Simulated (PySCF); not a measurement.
# Spin-rotation constants: `C[S](C)->[Al]([CH3])([CH3])[CH3]`, C$_{5}$H$_{15}$AlS

Geometry:
| atom | x (Å) | y (Å) | z (Å) |
| --- | --- | --- | --- |
| Al1 | -0.410 | 0.111 | -0.994 |
| S2 | -0.548 | 0.012 | 1.589 |
| C3 | 0.804 | 1.174 | 1.913 |
| C4 | 0.348 | -1.554 | 1.747 |
| H5 | 1.574 | 1.067 | 1.156 |
| H6 | 1.202 | 0.987 | 2.906 |
| H7 | 0.377 | 2.171 | 1.868 |
| H8 | 1.033 | -1.675 | 0.912 |
| H9 | 0.879 | -1.564 | 2.694 |
| H10 | -0.395 | -2.344 | 1.732 |
| C11 | 1.577 | 0.085 | -1.327 |
| H12 | 1.684 | -0.296 | -2.351 |
| H13 | 2.263 | -0.520 | -0.725 |
| H14 | 2.000 | 1.097 | -1.355 |
| C15 | -1.333 | 1.883 | -1.099 |
| H16 | -1.558 | 2.146 | -2.138 |
| H17 | -0.761 | 2.729 | -0.700 |
| H18 | -2.297 | 1.890 | -0.576 |
| C19 | -1.437 | -1.588 | -1.254 |
| H20 | -1.842 | -1.622 | -2.272 |
| H21 | -2.304 | -1.680 | -0.589 |
| H22 | -0.856 | -2.510 | -1.138 |

Method used: GIAO PBE0/def2-SVP magnetisability, rotational g tensor and spin-rotation constants, non-relativistic, gas phase in PySCF 2.14.0. Geometry: GFN2-xTB.

Task: Give the nuclear spin-rotation constants along the inertial axes (H = +C I·J) beside the isotropic shieldings.

Result: Rotational constants 1.7786, 1.2248, 1.0994 GHz. A star marks the isotopologue with that one atom substituted, in its own axes.
| atom | isotope | Caa (kHz) | Cbb (kHz) | Ccc (kHz) | mean (kHz) | σ (ppm) |
| --- | --- | --- | --- | --- | --- | --- |
| Al1 | 27Al | 1.077 | 0.745 | 0.658 | 0.827 | 409.8 |
| H5 | 1H | -0.146 | -0.130 | -0.003 | -0.093 | 29.4 |
| H6 | 1H | 0.034 | -0.134 | -0.126 | -0.075 | 30.1 |
| H7 | 1H | -0.197 | -0.018 | -0.086 | -0.100 | 30.0 |
| H8 | 1H | -0.116 | -0.129 | -0.018 | -0.088 | 29.2 |
| H9 | 1H | 0.019 | -0.134 | -0.120 | -0.078 | 30.3 |
| H10 | 1H | -0.205 | -0.018 | -0.080 | -0.101 | 30.0 |
| H12 | 1H | -0.058 | -0.133 | -0.094 | -0.095 | 32.3 |
| H13 | 1H | -0.092 | -0.124 | -0.079 | -0.099 | 32.2 |
| H14 | 1H | -0.205 | -0.006 | -0.112 | -0.108 | 32.2 |
| H16 | 1H | 0.008 | -0.134 | -0.129 | -0.085 | 32.3 |
| H17 | 1H | -0.170 | -0.021 | -0.121 | -0.104 | 32.3 |
| H18 | 1H | -0.190 | -0.137 | -0.003 | -0.110 | 32.2 |
| H20 | 1H | 0.003 | -0.130 | -0.131 | -0.086 | 32.3 |
| H21 | 1H | -0.171 | -0.130 | -0.026 | -0.109 | 32.4 |
| H22 | 1H | -0.186 | -0.050 | -0.084 | -0.107 | 32.2 |
| S2 | 33S* | 0.396 | 0.143 | 0.222 | 0.254 | 663.1 |
| C3 | 13C* | 0.247 | 0.142 | 0.146 | 0.179 | 175.0 |
| C11 | 13C* | 0.142 | 0.102 | 0.109 | 0.117 | 204.3 |

For the geometry as given, no vibrational averaging.

Run time: the PySCF run behind this (22 atoms in its input) took 53 s of wall time on one thread of Intel Xeon Platinum 8259CL, with a peak memory of 0.82 GiB. The host was shared with other jobs.
